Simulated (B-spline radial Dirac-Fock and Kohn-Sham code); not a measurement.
# Th 6p1/2: cross section and angular parameters

System: the Th atom in the configuration 1s2 2s2 2p6 3s2 3p6 3d10 4s2 4p6 4d10 4f14 5s2 5p6 5d10 6s2 6p6 6d2 7s2; threshold 32.99 eV (orbital energy of the model). Model: Dirac-Hartree-Slater photoionisation with a Latter tail; cross sections with all multipoles, angular parameters from the dipole term and its interference with E2. Program: a B-spline atomic structure program.

Input file task.json (cfg lists n, l and occupation; rrms is the nuclear radius in fm):

```json
{"items": [{
  "Z": 90,
  "q": 0,
  "cfg": [[1, 0, 2], [2, 0, 2], [2, 1, 6], [3, 0, 2], [3, 1, 6], [3, 2, 10], [4, 0, 2], [4, 1, 6], [4, 2, 10], [4, 3, 14], [5, 0, 2], [5, 1, 6], [5, 2, 10], [6, 0, 2], [6, 1, 6], [6, 2, 2], [7, 0, 2]],
  "A": 232,
  "rrms": 5.7848,
  "do": "xps",
  "hv": [60, 73.1, 97.7, 129.0, 133.0, 143.0, 150, 169.0, 200, 296.0, 300, 320.0, 400, 738.0, 770.0, 884.0, 899.0, 1000, 1110.0, 2320.0, 2450.0, 2700.0, 4380.0, 5190.0, 5220.0, 5414.7, 6340.0, 8047.8, 10500.0, 10800.0],
  "edges": {"K": 109651.0, "L1": 20472.0, "L2": 19693.0, "L3": 16300.0, "M1": 5182.0, "M2": 4830.0, "M3": 4046.0, "M4": 3491.0, "M5": 3332.0, "N1": 1330.0, "N2": 1168.0, "N3": 966.4, "N4": 712.1, "N5": 675.2, "N6": 342.4, "N7": 333.1, "O1": 290.0, "O2": 229.0, "O3": 182.0, "O4": 92.5, "O5": 85.4}
}]}
```

Command: `python xray2_run.py task.json out`

For linearly polarised light dσ/dΩ = σ/(4π) [1 + β P₂(cos θ) + (δ + γ cos²θ) sin θ cos φ], with θ from the polarisation vector and φ the angle between the beam and the projection of the electron momentum on the plane normal to the polarisation.

```
hν (eV)  σ (kb)       β       γ       δ
     60    1140   1.852   0.146  -0.007
   73.1     616   1.720   0.237  -0.010
   97.7     260   1.409   0.321  -0.011
    129     115   1.010   0.325  -0.004
    133     105   0.961   0.320  -0.003
    143    85.2   0.840   0.301   0.000
    150    74.4   0.758   0.285   0.003
    169    53.5   0.551   0.233   0.010
    200    34.5   0.287   0.142   0.022
    296    14.5  -0.012  -0.016   0.046
    300    14.2  -0.012  -0.018   0.047
    320    12.6  -0.002  -0.019   0.049
    400       ?       ?       ?       ?
    738    4.07   0.922   0.434   0.018
    770    3.88   0.971   0.455   0.016
    884    3.31   1.118   0.509   0.009
    899    3.25   1.134   0.514   0.008
   1000    2.87   1.232   0.537   0.004
   1110    2.54   1.316   0.545   0.000
   2320   0.984   1.659   0.290  -0.010
   2450   0.911   1.671   0.260  -0.010
   2700   0.793   1.689   0.208  -0.010
   4380   0.375   1.729   0.013  -0.010
   5190   0.282   1.727  -0.005  -0.010
   5220   0.279   1.727  -0.005  -0.010
 5414.7   0.262   1.725  -0.004  -0.010
   6340   0.199   1.717   0.020  -0.010
 8047.8   0.128   1.694   0.123  -0.010
  10500  0.0761   1.658   0.331  -0.006
  10800  0.0719   1.653   0.359  -0.006
```

Q: Give the values at 400 eV.

A: σ = 8.77 kb, β = 0.149, γ = 0.042, δ = 0.048.

Values without a named source are computed, but for edge energies of neutral atoms, which are taken from tables.
